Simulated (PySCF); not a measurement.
**At⁺: ionisation energy**

At⁺ [Xe] 4f14 5d10 6s2 6p4 (3P) → At²⁺ [Xe] 4f14 5d10 6s2 6p3 (4S), as a difference of total energies. Calculation: PySCF 2.14, in aug-cc-pV5Z-PP with ECP60MDF (8s8p6d4f3g2h, 139 functions); scalar relativity through the core potential. The calculations carry no spin-orbit coupling.

Q: Order these methods by the ionisation energy they give, lowest first.
A. M06-L
B. wB97M-V
C. UHF
D. B3LYP

A: C (16.644 eV), A (17.628 eV), B (17.754 eV), D (17.922 eV).

Spin-orbit coupling is strong in these open shells (close to jj coupling). The scalar numbers leave it out and a first-order estimate fails, so it can dominate the gap to the real levels.

For comparison: 17.88 ± 0.02 eV (semi-empirical (NIST evaluation); NIST Atomic Spectra Database, ionization energies).
